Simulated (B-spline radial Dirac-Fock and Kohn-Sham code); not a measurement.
**Ionisation of each subshell: Ra⁵⁵⁺**

System: the Ra⁵⁵⁺ ion in the configuration [Ar] 3d10 4s2 4p3; nuclear rms radius 5.7211 fm (A = 226).

Input file task.json (cfg lists n, l and occupation; rrms is the nuclear radius in fm):

```json
{"items": [{
  "Z": 88,
  "q": 55,
  "cfg": [[1, 0, 2], [2, 0, 2], [2, 1, 6], [3, 0, 2], [3, 1, 6], [3, 2, 10], [4, 0, 2], [4, 1, 3]],
  "A": 226,
  "rrms": 5.7211,
  "do": ["binding"]
}]}
```

Launch: `python xray_run.py task.json out`

Calculated with a radial atomic solver, using multi-electron Dirac-Fock with separately optimised hole states, Breit and Lamb-shift corrections added in first order. No correlation. Energies are counted from the vacuum level. Subshells whose hole state is unreliable or did not converge are left out.

All terms are in eV, carry their sign (relaxation lowers the binding energy) and add up to the binding energy; ⟨r⟩ is the mean radius of the orbital in the initial state.

| subshell | −ε (Koopmans) | relaxation | Gaunt | retardation | self-energy | vacuum polarisation | binding energy | ⟨r⟩ (bohr) |
| --- | --- | --- | --- | --- | --- | --- | --- | --- |
| K (1s) | 107777.6 | -60.47 | -456.04 | 43.60 | -285.80 | 66.98 | 107085.9 | 0.015 |
| L1 (2s) | 22480.0 | -22.88 | -55.50 | 4.34 | -45.51 | 10.19 | 22370.7 | 0.060 |
| L3 (2p3/2) | 18650.3 | -23.15 | -60.35 | 13.82 | -4.10 | -0.32 | 18576.2 | 0.059 |
| M1 (3s) | 7827.3 | -4.59 | -12.30 | 1.07 | -11.06 | 2.44 | 7802.9 | 0.154 |
| M3 (3p3/2) | 6760.3 | -4.34 | -12.91 | 3.08 | -1.15 | -0.10 | 6744.9 | 0.161 |
| M4 (3d3/2) | 6255.3 | -6.02 | -9.47 | 0.98 | 0.69 | -0.11 | 6241.4 | 0.139 |
| M5 (3d5/2) | 6101.5 | -5.50 | -6.91 | 1.06 | 0.30 | -0.11 | 6090.4 | 0.144 |
| N1 (4s) | 3760.4 | -0.52 | -4.25 | 0.46 | -3.69 | 0.82 | 3753.2 | 0.308 |
| N2,3 (4p) | 3455.3 | -0.51 | -5.11 | 1.00 | -0.38 | 0.01 | 3450.3 | 0.326 |

For the deepest level, K (1s), the Breit terms make up -0.385 % of the binding energy, QED -0.204 % and orbital relaxation -0.056 %.

Going to the tabulated ground configuration of the next ion removes an electron from N2,3 (4p), computed at 3450.3 eV. NIST lists 3368 ± 5 eV as the ionisation energy of this species (theoretical), -82.33 eV from the computed value. Where a p, d or f shell is open in either ion the computed value averages over both j values and all terms, while the table refers to the lowest levels; that difference holds spin-orbit splitting (largest in heavy or highly charged ions), term energies where several electrons share open shells, and correlation, and it can reach 10 % or more.
